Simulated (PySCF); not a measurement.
Structure elucidation problem

Molecular formula: C4H2F2O3. Simulated spectra:

1H NMR (400 MHz, computed): δ 7.56 (m, 1H), 6.87 (m, 1H).

13C{1H} NMR (computed): δ 155.7 (C), 148.7 (C), 138.8 (CH), 114.3 (CH).

Method: geometry: GFN2-xTB, GIAO PBE0/pcSseg-1 shieldings, in PySCF (no solvent, relativity neglected, single conformer, one averaged value for each set of equivalent atoms).

δ = σ(ref) − σ, references computed at the same level: TMS for 1H (σ = 31.72 ppm), 13C (σ = 186.93 ppm).

**Question.** Which candidate is it?
A. O=C1C=COC(F)(F)O1
B. O=c1occ(C(F)F)o1
C. O=C1OC(=O)C1C(F)F
D. O=C(O)C1=CC(F)(F)O1

**Answer.** B. 

1. Rings plus π bonds: 3 (1 ring in the answer).
2. 4 carbon signals for 4 carbons: no two carbons are equivalent.
3. Carbon types of the structure: 2 × C, 2 × CH, which accounts for all hydrogens.
4. δC 155.7: ring carbonyl carbon.
5. δC 148.7: unsaturated ring carbon.
6. δC 138.8: unsaturated ring CH.
7. δC 114.3: sp3 CH bonded to 2 F, on an unsaturated ring; 2 electronegative neighbours deshield it.
8. δH 6.87: hydrogen on an sp3 CH bonded to 2 F, on an unsaturated ring; its carbon carries F, hence the downfield position.

The others: O=C1OC(=O)C1C(F)F would give 3 carbon signals, not 4; O=C(O)C1=CC(F)(F)O1 would give 1 signal for carbon-bound and other non-exchanging H, not 2; O=C1C=COC(F)(F)O1 has carbons computed at 164.0, 157.2, 130.0, 104.0.

Splittings by 19F in the carbon and heteronuclear signals aren't shown, as no couplings were computed. Shifts are as computed. Against solution values, carbons near 30 ppm lie about +3 ppm off and those near 130 ppm about +5 ppm. Of 1211 compounds with measured shifts, 218 miss one by over three times the rms of a fit or turn the order of signals round; such compounds aren't used in these exercises. Multiplicities follow the n + 1 count of equivalent neighbours, as no J values were calculated; m marks all less simple cases, F and P coupling included.

Run times: 4 timed runs behind this (PBE0/pcSseg-1 NMR shielding; inputs of 11 atoms) needed 27 to 32 s of wall time each, on one thread (processor not recorded).
